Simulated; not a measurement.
Species: the einsteinium ion Es4+. Configuration: [Rn] 5f9. Calculated with a radial shooting solver on a logarithmic mesh with Libxc functionals: Dirac Kohn-Sham, HCTH/407, spin-unpolarised, spherical densities, finite nucleus; open shells fill j = l - 1/2 first; Fermi nuclear charge, rms radius 5.85 fm (estimated from 0.836 A^(1/3) + 0.57 fm).

Unscreened Slater integrals over Kohn-Sham orbitals (cm^-1). Large and small components are both included.

| integral | value |
|---|---|
| F0(5f7/2,5f7/2) | 188010 |
| F2(5f7/2,5f7/2) | 94102 |
| F4(5f7/2,5f7/2) | 61700 |
| F6(5f7/2,5f7/2) | 45397 |
| F0(5f7/2,5f5/2) | 190250 |
| F2(5f7/2,5f5/2) | 95231 |
| F4(5f7/2,5f5/2) | 62463 |
| G2(5f7/2,5f5/2) | 95075 |
| G4(5f7/2,5f5/2) | 62379 |
| G6(5f7/2,5f5/2) | 45911 |
| F0(5f7/2,6p3/2) | 142990 |
| F2(5f7/2,6p3/2) | 61184 |
| G2(5f7/2,6p3/2) | 36386 |
| G4(5f7/2,6p3/2) | 27580 |
| F0(5f7/2,6p1/2) | 159240 |
| G4(5f7/2,6p1/2) | 38751 |
| F0(5f5/2,5f5/2) | 192580 |
| F2(5f5/2,5f5/2) | 96473 |
| F4(5f5/2,5f5/2) | 63321 |
| F0(5f5/2,6p3/2) | 143830 |
| F2(5f5/2,6p3/2) | 60507 |
| G2(5f5/2,6p3/2) | 34730 |
| G4(5f5/2,6p3/2) | 26518 |
| F0(5f5/2,6p1/2) | 160430 |
| G2(5f5/2,6p1/2) | 51234 |
| F0(6p3/2,6p3/2) | 124670 |
| F2(6p3/2,6p3/2) | 68652 |
| F0(6p3/2,6p1/2) | 133090 |
| G2(6p3/2,6p1/2) | 67388 |
| F0(6p1/2,6p1/2) | 144530 |

Timing: the calculation behind this needed 0.19 s on one thread (processor not recorded).
